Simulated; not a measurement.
Ideal-gas functions of CH₅BGeO (`C[B]1[O][GeH2]1`) at 400 K and 1 bar, from a frequency run at PBE0-D4/def2-TZVP.

Molar mass 116.47 g/mol, point group Cs (symmetry number 1), electronic degeneracy 1, moments of inertia 37.307, 189.05, 217.017 u Å². Harmonic wavenumbers (cm⁻¹, unscaled): 100, 207, 246, 336, 455, 506, 579, 620, 834, 870, 881, 995, 1311, 1440, 1441, 1591, 2119, 2134, 3049, 3128, 3137.

Use S(trans) = R[1.5 ln M + 2.5 ln T − 1.1517]; rotational temperatures θ = 24.2544 K / I; S(rot) = R[ln(√π/σ · √(T³/θAθBθC)) + 1.5]; for each mode x = 1.438777 ν̃/T, S = R[x/(eˣ − 1) − ln(1 − e⁻ˣ)] and H = RT x/(eˣ − 1); 1 cm⁻¹ = 0.0119627 kJ/mol; R = 8.31446 J/(mol·K).

Q: By hand: the entropy, in J/(mol·K).

A: Translation 174.3. Rotation: θ = 0.6501, 0.1283, 0.1118 K, giving 111.4. Vibration, mode by mode: 16.86, 10.96, 9.60, 7.23, 5.09, 4.40, 3.57, 3.18, 1.73, 1.56, 1.51, 1.09, 0.43, 0.29, 0.29, 0.18, 0.04, 0.03, 0.00, 0.00, 0.00, in all 68.0. Electronic 0.0. Sum 353.7 J/(mol·K).

Q: By hand: H − E and G − E in kJ/mol, counted from the electronic energy.

A: Zero-point energy ½ × 25979 × 0.0119627 = 155.4; thermal vibration 15.4; translation, rotation and pV give 4 RT = 13.3. H − E = 184.1 kJ/mol, and G − E = 184.1 − 400 × 353.7/1000 = 42.6 kJ/mol.

Vibration gives 19 % of the entropy, 16.9 J/(mol·K) of it from the mode under 150 cm⁻¹: soft modes count most, and the harmonic formula is weakest for them.

Wall times of runs on this molecule (9 atoms): PBE0-D4/def2-TZVP relaxation, 64 s; PBE0-D4/def2-TZVP vibrational analysis, 2.4 min. They ran on 2 threads of Arm Neoverse V2. The hosts were shared, so the times are rough. The program was a development build.
